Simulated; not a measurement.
Kr2+, 34 electrons, occupied as [Ar] 3d10 4s2 4p4. All-electron calculation, scalar-relativistic Kohn-Sham, OLYP, spin-unpolarised, spherical densities, point nucleus. Program: a radial shooting solver on a logarithmic mesh with Libxc functionals.

Radial electron density D(r) = 4 pi r^2 rho(r):

| r (bohr) | D(r) (e/bohr) |
|---|---|
| 0.00182 | 1.452 |
| 0.002085 | 1.852 |
| 0.00237 | 2.323 |
| 0.002715 | 2.945 |
| 0.003086 | 3.671 |
| 0.003535 | 4.621 |
| 0.004018 | 5.713 |
| 0.004603 | 7.121 |
| 0.005232 | 8.713 |
| 0.005994 | 10.72 |
| 0.006812 | 12.94 |
| 0.007805 | 15.67 |
| 0.008871 | 18.58 |
| 0.01016 | 22.02 |
| 0.01155 | 25.52 |
| 0.01323 | 29.43 |
| 0.01504 | 33.13 |
| 0.01723 | 36.88 |
| 0.01958 | 40.01 |
| 0.02244 | 42.64 |
| 0.0255 | 44.23 |
| 0.02922 | 44.80 |
| 0.03321 | 44.24 |
| 0.03804 | 42.65 |
| 0.04324 | 40.60 |
| 0.04954 | 38.44 |
| 0.0563 | 37.12 |
| 0.06451 | 37.17 |
| 0.07331 | 38.96 |
| 0.08399 | 42.59 |
| 0.09546 | 46.93 |
| 0.1094 | 51.19 |
| 0.1243 | 53.46 |
| 0.1424 | 52.84 |
| 0.1619 | 49.12 |
| 0.1854 | 42.79 |
| 0.2108 | 36.40 |
| 0.2415 | 31.43 |
| 0.2744 | 29.88 |
| 0.3144 | 31.51 |
| 0.3574 | 34.59 |
| 0.4094 | 37.03 |
| 0.4653 | 36.66 |
| 0.5331 | 32.77 |
| 0.6059 | 26.64 |
| 0.6942 | 19.32 |
| 0.789 | 13.34 |
| 0.9039 | 8.954 |
| 1.027 | 6.733 |
| 1.177 | 5.741 |
| 1.338 | 5.304 |
| 1.533 | 4.741 |
| 1.742 | 3.905 |
| 1.996 | 2.796 |
| 2.268 | 1.784 |
| 2.599 | 0.9583 |
| 2.953 | 0.4690 |
| 3.384 | 0.1903 |
| 3.846 | 0.06923 |
| 4.406 | 0.01893 |
| 5.008 | 0.004369 |
| 5.737 | 0.0006898 |

D(r) has 3 maxima, at r = 0.0290, 0.130, 0.430 bohr, and minima at 0.0600, 0.274 bohr, inside which lie 2.06, 11.06 electrons.

The run behind this took 0.09 s (wall time) on one thread (processor not recorded).
